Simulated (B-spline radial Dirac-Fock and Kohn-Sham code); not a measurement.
**U: non-radiative channels of the N3 vacancy**

System: neutral uranium, [Rn] 5f3 6d1 7s2.

Input file task.json (cfg lists n, l and occupation; rrms is the nuclear radius in fm):

```json
{"items": [{
  "Z": 92,
  "q": 0,
  "cfg": [[1, 0, 2], [2, 0, 2], [2, 1, 6], [3, 0, 2], [3, 1, 6], [3, 2, 10], [4, 0, 2], [4, 1, 6], [4, 2, 10], [4, 3, 14], [5, 0, 2], [5, 1, 6], [5, 2, 10], [5, 3, 3], [6, 0, 2], [6, 1, 6], [6, 2, 1], [7, 0, 2]],
  "A": 238,
  "rrms": 5.8571,
  "do": ["binding", "quiet", "decay"],
  "holes": ["K", "L1", "L2", "L3", "M1", "M2", "M3", "M4", "M5", "N1", "N2", "N3", "N4", "N5", "N6", "N7"]
}]}
```

Command: `python xray_run.py task.json out`

Model: independent-particle radiative and Coulomb Auger rates from relativistic LDA hole-state orbitals, with Dirac-Fock energies. Program: a radial atomic solver. Kinetic energies are configuration averages from the vacuum level; the two-hole energies are estimated from single-hole states.

```tsv
transition	kinetic energy (eV)	width (meV)	share (%)
N3-N5O2	20.12	1260	12.8
N3-N4O3	33.37	507	5.2
N3-N5O3	76.08	1390	14.1
N3-N4O4	136.4	179	1.8
N3-N4O5	144.3	275	2.8
N3-N5O4	178.3	1200	12.2
N3-N5O5	187.2	1440	14.7
N3-N4P3	231.0	65.2	0.7
N3-N5P1	241.2	221	2.3
N3-N5P2	263.5	199	2.0
N3-N5P3	273.6	196	2.0
N3-N6O1	304.5	86.3	0.9
N3-N7O1	315.2	201	2.0
N3-N7O2	382.5	163	1.7
N3-N6O3	427.6	516	5.3
N3-N7O3	438.4	628	6.4
N3-N6O5	538.6	80.4	0.8
N3-N7O5	549.4	107	1.1
N3-O2O3	560.7	53.6	0.5
N3-O3O3	614.9	68.8	0.7
N3-N6P3	625.3	54.7	0.6
N3-N7P3	635.9	67.2	0.7
N3-O3O4	716.5	81.7	0.8
N3-O3O5	726.0	109	1.1
```

Coster-Kronig rates are the weakest part of this model and often come out 1.5 to 2.5 times too large. The listed channels hold 93 % of the non-radiative rate. Summed by principal shells, of 9.82 eV in all: NNO 83.6 %, NNP 9.8 %, NOO 4.5 %, NNN 0.8 %, NOP 0.8 %, NNQ 0.4 %.

Values without a named source are computed, but for edge energies of neutral atoms, which are taken from tables.
